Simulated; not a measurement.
Reaction (formal hydrolysis of a C–B bond): `[F][Zn][CH2]BCl` + H₂O → `O[CH2][Zn][F]` + `BCl`

Computed with an electronic-structure code on PBE0-D4/def2-TZVP structures; ΔE is electronic, products minus reactants. CCSD(T)/CBS is the MP2 limit (def2-TZVPP, def2-QZVPP) plus CCSD(T) − MP2 in def2-TZVPP, frozen cores. This one scheme is used for every species. DFT in def2-TZVPP. B3LYP here is the variant with VWN-RPA as its local correlation; programs differ in this. Scalar relativity is left out up to krypton. Each species was taken in one conformer, which may not be the lowest.

```csv
level,ΔE (kcal/mol),difference from CCSD(T)/CBS
B3LYP-D4,37.6,-4.0
B2PLYP,38.6,-3.0
MP2/def2-TZVPP,43.5,1.9
CCSD/def2-TZVPP,40.5,-1.1
CCSD(T)/def2-TZVPP,40.9,-0.7
HF/def2-QZVPP,37.3,-4.3
SCS-MP2/def2-QZVPP,41.0,-0.6
HF/CBS(def2),37.3,-4.3
MP2/CBS(def2),44.1,2.5
CCSD/CBS(def2),41.1,-0.5
CCSD(T)/CBS,41.6,0
```

Largest T1 diagnostic among the species: 0.016.

From PBE to PBE0 (25 % exact exchange), in def2-TZVPP and without D4, ΔE moves by +2.3 kcal/mol. The D4 term adds +1.6 kcal/mol with B3LYP and +0.9 kcal/mol with PBE0; it sums over pairs of atoms, weighted by their polarisabilities, and B3LYP, whose exchange is more repulsive, gets the larger term. In def2-TZVPP, CCSD(T) changes the Hartree–Fock value by +3.7 kcal/mol (the triples alone add +0.5 kcal/mol) and MP2 by +6.2 kcal/mol.

Wall-clock times of runs on species here (3 to 8 atoms): CCSD(T)/def2-TZVPP single point (2 runs), 0.3 to 1.1 s each on 2 threads; PBE0-D4/def2-TZVP relaxation (4 runs), 0.8 to 38 s each on 2 to 4 threads. They ran on Arm Neoverse V1 or Arm Neoverse V2 (where recorded). Some hosts were shared, so the times are rough. The program was a development build.
